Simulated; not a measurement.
Saddle point of CH3BCl2O, closed shell (CH₃BCl₂O ([CH3][O][B]([Cl])[Cl]) → CH₂BClO ([Cl][B]1[CH2][O]1) + HCl; bonds formed: B1–C4, Cl2–H5; bonds broken: B1–Cl2, C4–H5), PBE0-D4/def2-TZVP structure:

B1  (-0.103, -0.591, 0.491)
Cl2  (1.413, -1.357, -0.949)
O3  (-1.299, -0.351, -0.080)
C4  (-0.414, 0.801, -0.207)
H5  (0.968, -0.031, -0.524)
Cl6  (0.355, -1.191, 2.057)
H7  (-0.661, 1.626, 0.458)
H8  (-0.259, 1.093, -1.245)
(Å)

Energies are electronic, without zero-point energy. Barriers and step energies count from the start structure reached by relaxing down the imaginary mode; all methods use the PBE0-D4 structures, on which another method's saddle can fall below an end. Basis: def2-TZVPP, with def2-QZVPP for the basis limit; cores frozen in the correlated methods. B3LYP uses VWN-RPA correlation. Extrapolation: Hartree–Fock as exp(−7.88 √X), correlation as X^−2.97.

```json
{"method": "SPW92", "barrier (eV)": "2.924", "step energy (eV)": "2.673"}
{"method": "PBE-D4", "barrier (eV)": "3.047", "step energy (eV)": "2.437"}
{"method": "BLYP-D4", "barrier (eV)": "?", "step energy (eV)": "2.428"}
{"method": "r2SCAN-D4", "barrier (eV)": "3.276", "step energy (eV)": "2.574"}
{"method": "B97M-V", "barrier (eV)": "3.436", "step energy (eV)": "2.520"}
{"method": "PBE0-D4", "barrier (eV)": "3.317", "step energy (eV)": "2.587"}
{"method": "B3LYP-D4", "barrier (eV)": "?", "step energy (eV)": "2.555"}
{"method": "r2SCAN0-D4", "barrier (eV)": "3.456", "step energy (eV)": "2.673"}
{"method": "BHLYP-D4", "barrier (eV)": "3.847", "step energy (eV)": "2.737"}
{"method": "CAM-B3LYP-D4", "barrier (eV)": "3.624", "step energy (eV)": "2.612"}
{"method": "wB97X-V", "barrier (eV)": "3.548", "step energy (eV)": "2.588"}
{"method": "wB97M-V", "barrier (eV)": "3.487", "step energy (eV)": "2.570"}
{"method": "B2PLYP", "barrier (eV)": "?", "step energy (eV)": "2.540"}
{"method": "PBE-QIDH", "barrier (eV)": "3.508", "step energy (eV)": "2.665"}
{"method": "RPA on PBE", "barrier (eV)": "3.504", "step energy (eV)": "2.444"}
{"method": "HF", "barrier (eV)": "4.404", "step energy (eV)": "2.768"}
{"method": "MP2", "barrier (eV)": "3.477", "step energy (eV)": "2.579"}
{"method": "CCSD", "barrier (eV)": "3.716", "step energy (eV)": "2.574"}
{"method": "CCSD(T)", "barrier (eV)": "3.562", "step energy (eV)": "2.543"}
```

Problem. Fill in the withheld barriers. (Judge from chemistry; the value comes from the calculation.)

Solution. Computed: B3LYP-D4 3.510; BLYP-D4 3.303; B2PLYP 3.560 eV. Each is the energy of the saddle less that of the start structure, by the same method.

For comparison, the barrier by CCSD(T) at an estimated basis limit (MP2 extrapolated from triple and quadruple zeta, plus CCSD(T) − MP2 in triple zeta) is 3.556 eV.

T1 diagnostic: at most 0.014.

Labels in which every atom is bracketed show which atoms are joined, not bond orders.

For scale, one of the runs: CCSD(T)/def2-TZVPP, 219 basis functions, launched by `dft run in.yaml --threads 4 --pin off --events-out ev --progress --plain --max-ram 9574MiB`. The run took 80 s on 4 CPU threads of an Arm Neoverse V2 (shared host), with 3.3 GiB of host memory at its peak.
